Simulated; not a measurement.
Initial-state core-level shifts of neutral plutonium when its valence configuration changes from [Rn] 5f6 7s2. Method: Dirac Kohn-Sham, BLYP, spin-unpolarised, spherical densities, finite nucleus; open shells fill j = l - 1/2 first; Fermi nuclear charge, rms radius 5.8948 fm; computed with a radial shooting solver on a logarithmic mesh with Libxc functionals. Shifts are changes of the shell-averaged eigenvalues in eV (positive: less bound); the change of the density at the nucleus, which sets a Mossbauer isomer shift, is in e/bohr^3, on a base of 7.247e+06.

valence              3s      3d      4p      4f  density at nucleus
5f4 6d2 7s2      -9.575  -9.542  -9.456  -9.518              +285.5
5f5 7s2 7p1      -6.698  -6.689  -6.656  -6.681              +204.2
5f5.5 6d0.5 7s2  -2.144  -2.137  -2.127  -2.139               +63.5
5f6 6d2          +0.764  +0.771  +0.769  +0.767              -301.9
5f5 6d1 7s2      -4.477  -4.463  -4.435  -4.462              +133.1
5f4 6d3 7s1      -8.453  -8.415  -8.338  -8.400               +76.2
5f5 6d3          -3.003  -2.980  -2.960  -2.989              -215.0

Timing: 8 timed runs behind this took 0.19 to 0.28 s of wall time each (median 0.2 s), on one thread (processor not recorded).
